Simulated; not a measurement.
Two members of one family (Oligo(silane)), computed with an electronic-structure code in the gas phase. The two geometries come from different levels. A negative affinity means that the extra electron isn't bound at that geometry and level; within about 0.2 eV of zero the sign isn't settled. Binding counts from free atoms in the multiplicity of their measured ground term, without zero-point energy. Sets without diffuse functions give affinities that are too small. A dash marks a value that wasn't run or was left out as unsound. The structures are stationary points that may keep the symmetry of their start. Remarks come from the PBE and PBE0 runs and from stability tests at other levels; not every state was tested. A HOMO above zero means that the electron is unbound at that level and held by the basis, or that self-interaction error raises the level; the energy of removing that electron tells which. HOMO above LUMO (over both spins in singlets and doublets, within one spin in higher multiplets; at PBE or PBE0), or a gap under 0.15 eV within one spin, warns that the state may not be the lowest or that an electron is smeared out.

First: C[SiH2][SiH2][SiH2][SiH2][SiH2][SiH2][SiH2][SiH2]C (singlet, charge 0, PBE-D4/def2-SVP geometry).

```xyz
32

C    -4.356    0.384    3.350
Si   -3.894   -1.384    3.850
Si   -3.310   -2.669    1.961
Si   -1.136   -2.110    1.256
Si   -0.924    0.201    0.861
Si    1.253    0.686    0.112
Si    1.766   -0.612   -1.783
Si    3.980   -0.165   -2.442
Si    4.153    2.142   -2.881
C     2.851    2.663   -4.157
H    -5.217    0.382    2.651
H    -3.507    0.892    2.851
H    -4.636    0.978    4.244
H    -5.052   -2.044    4.556
H    -2.727   -1.374    4.806
H    -4.269   -2.384    0.830
H    -3.378   -4.146    2.265
H    -0.140   -2.502    2.319
H    -0.775   -2.847   -0.010
H    -1.922    0.623   -0.187
H    -1.232    0.961    2.127
H     1.401    2.151   -0.220
H     2.227    0.356    1.212
H     0.815   -0.238   -2.893
H     1.555   -2.070   -1.463
H     4.340   -0.978   -3.661
H     4.904   -0.566   -1.319
H     3.945    2.887   -1.587
H     5.539    2.470   -3.380
H     1.828    2.450   -3.788
H     2.924    3.748   -4.369
H     2.993    2.114   -5.110
```

| level | HOMO (eV) | LUMO (eV) | gap (eV) | vertical EA (eV) | vertical triplet (eV) | binding per atom (eV) |
| --- | --- | --- | --- | --- | --- | --- |
| PBE-D4/def2-SVP | -6.46 | -1.30 | 5.17 | -0.31 | 4.97 | 3.26 |
| PBE-D4/def2-TZVP | -6.43 | -1.48 | 4.95 | – | – | 3.26 |
| r2SCAN-D4/def2-TZVP | -6.65 | -1.29 | 5.36 | – | – | 3.28 |
| PBE0-D4/def2-SVP | -7.49 | -0.57 | 6.92 | -0.54 | 5.42 | 3.25 |
| PBE0-D4/def2-TZVP | -7.40 | -0.71 | 6.69 | – | – | 3.26 |

Remarks: HOMO above zero (-1 doublet), gap within one spin near zero at PBE or PBE0 (-1 doublet).

Second: C[SiH2][SiH2][SiH2][SiH2][SiH2][SiH2][SiH2][SiH2][SiH2]C (singlet, charge 0, r2SCAN-D4/def2-SVP geometry).

Cartesian coordinates in Å:
```
C 4.539 -2.275 -2.744
Si 3.069 -1.413 -3.556
Si 3.078 0.870 -2.997
Si 3.220 1.018 -0.656
Si 1.579 -0.408 0.235
Si -0.503 0.071 -0.749
Si -2.157 -1.283 0.226
Si -1.918 -1.100 2.559
Si -1.777 1.190 3.061
Si -3.658 2.226 2.103
C -5.231 1.331 2.642
H 5.490 -1.841 -3.094
H 4.549 -3.351 -2.982
H 4.498 -2.170 -1.648
H 1.785 -2.007 -3.063
H 3.109 -1.589 -5.042
H 1.819 1.544 -3.455
H 4.241 1.569 -3.634
H 2.984 2.414 -0.169
H 4.585 0.586 -0.207
H 1.476 -0.263 1.723
H 1.939 -1.833 -0.064
H -0.418 -0.140 -2.229
H -0.829 1.514 -0.503
H -1.976 -2.698 -0.228
H -3.528 -0.828 -0.176
H -0.700 -1.852 2.998
H -3.108 -1.690 3.255
H -1.747 1.403 4.544
H -0.511 1.746 2.482
H -3.514 2.159 0.614
H -3.713 3.671 2.491
H -6.124 1.796 2.196
H -5.344 1.358 3.739
H -5.205 0.275 2.329
```

Estimate how these quantities change from the first to the second (second minus first).


```json
{"level": "PBE-D4/def2-SVP", "Δ HOMO (eV)": "-0.09", "Δ LUMO (eV)": "0.11", "Δ gap (eV)": "0.20", "Δ vertical EA (eV)": "-0.12", "Δ vertical triplet (eV)": "0.13", "Δ binding per atom (eV)": "-0.02"}
{"level": "PBE-D4/def2-TZVP", "Δ HOMO (eV)": "-0.10", "Δ LUMO (eV)": "0.08", "Δ gap (eV)": "0.18", "Δ vertical EA (eV)": "–", "Δ vertical triplet (eV)": "–", "Δ binding per atom (eV)": "-0.02"}
{"level": "r2SCAN-D4/def2-TZVP", "Δ HOMO (eV)": "-0.10", "Δ LUMO (eV)": "0.07", "Δ gap (eV)": "0.17", "Δ vertical EA (eV)": "–", "Δ vertical triplet (eV)": "–", "Δ binding per atom (eV)": "-0.01"}
{"level": "PBE0-D4/def2-SVP", "Δ HOMO (eV)": "-0.11", "Δ LUMO (eV)": "0.11", "Δ gap (eV)": "0.21", "Δ vertical EA (eV)": "-0.14", "Δ vertical triplet (eV)": "0.04", "Δ binding per atom (eV)": "-0.01"}
{"level": "PBE0-D4/def2-TZVP", "Δ HOMO (eV)": "-0.11", "Δ LUMO (eV)": "0.08", "Δ gap (eV)": "0.20", "Δ vertical EA (eV)": "–", "Δ vertical triplet (eV)": "–", "Δ binding per atom (eV)": "-0.01"}
```

Remarks: HOMO above zero (-1 doublet), gap within one spin near zero at PBE or PBE0 (-1 doublet).

Wall-clock times: PBE-D4/def2-TZVP single point (2 runs, 32 to 35 atoms), 27 to 38 s each on 4 to 6 threads; PBE-D4/def2-SVP single point (7 runs, 32 to 35 atoms), 9 s to 1.7 min each on 4 to 6 threads; r2SCAN-D4/def2-TZVP single point (2 runs, 32 to 35 atoms), 55 to 76 s each on 4 to 6 threads; PBE0-D4/def2-SVP single point (8 runs, 32 to 35 atoms), 17 s to 3.2 min each on 4 to 6 threads; PBE0-D4/def2-TZVP single point (2 runs, 32 to 35 atoms), 64 s to 2.1 min each on 4 to 6 threads; PBE-D4/def2-SVP relaxation (32 atoms), 2.3 min on 6 threads; r2SCAN-D4/def2-SVP relaxation (35 atoms), 5.3 min on 4 threads. They ran on Intel Xeon at 2.5 GHz. Launch command of the longest: `dft run in.yaml --threads 4 --pin off --events-out ev --progress --plain --max-ram 6963MiB`. This isn't a like-for-like benchmark. The hosts were shared with other jobs. The program was a development build.
